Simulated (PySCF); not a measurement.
States of one metal complex from SC-NEVPT2 in the d shell, PySCF, above the ground state:

```csv
2S+1,degeneracy,energy / cm⁻¹,f (electric dipole)
3,2,0,–
3,2,3978,0
3,1,4093,0
3,2,4807,0
1,1,7195,–
1,2,10015,–
1,2,11534,–
1,2,11586,–
3,1,13467,0
3,2,13517,0
1,1,16861,–
1,2,17424,–
```

Problem. Which of these complexes, all computed at model or optimised geometries, gave the data?
A. TiBr2 (d2, linear)
B. [V(NCS)4]- (d2, tetrahedral)
C. Ni(SH)2 (d8, linear)
D. [V(CN)6]3- (d2, octahedral)

Solution. A. TiBr2 (d2, linear) has 3Δg, then 3Φg at 3978, 3Σg- at 4093 cm⁻¹ (NEVPT2). The others: [V(NCS)4]- (d2, tetrahedral) has 3A2, then 3A1 (from 3T2) at 8919, 3E (from 3T2) at 8923 cm⁻¹ (NEVPT2); Ni(SH)2 (d8, linear) has 3Bg, then 3Ag at 1438, 3Bg at 1442 cm⁻¹ (NEVPT2); [V(CN)6]3- (d2, octahedral) has 3T1g, then 1T2g at 10409, 1Eg at 10546 cm⁻¹ (NEVPT2).

On TiBr2: No frequencies were computed for the optimised geometry. NEVPT2 lifts 3Πg from 2621 to 4807 cm⁻¹; on the d shell alone such lifts tend to overshoot. An active orbital has only 0.74 squared overlap with the free ion's shell, so the metal shell alone is a small active space here.

Time and hardware: 4 timed runs behind this (inputs of 3 to 13 atoms) took 2 to 43 s of wall time each, on one thread of various AMD EPYC, Arm Neoverse and Intel Xeon processors. The hosts were shared, so the times are rough.
